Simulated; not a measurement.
Results of a calculation; reference values are marked as such.
Initial-state core-level shifts of the fermium ion Fm3+ when its valence configuration changes from [Rn] 5f11. Level of theory: Dirac Kohn-Sham, PBE, spin-unpolarised, spherical densities, point nucleus; open shells fill j = l - 1/2 first (a radial shooting solver on a logarithmic mesh with Libxc functionals). Shifts are changes of the shell-averaged eigenvalues in eV (positive: less bound).

valence               2s       4f       5s       6s
5f10 7s1          -8.059   -8.410   -8.254   -6.029
5f10.5 6d0.5      -2.857   -3.060   -2.993   -1.913
5f9.5 6d1.5       -8.795   -9.431   -9.183   -5.730
5f10.5 7p0.5      -4.446   -4.621   -4.552   -3.488
5f9 7s2          -16.716  -17.436  -17.039  -12.203
5f10 6d1          -5.790   -6.206   -6.056   -3.825
5f8.5 6d2 7p0.5  -16.688  -17.760  -17.252  -11.130
5f8.5 6d1.5 7p1  -18.393  -19.433  -18.914  -12.751
5f8.5 6d1.5 7s1  -17.436  -18.468  -17.952  -11.807

Time and hardware: 10 timed runs behind this took 0.3 to 0.33 s of wall time each (median 0.32 s), on one thread (processor not recorded).
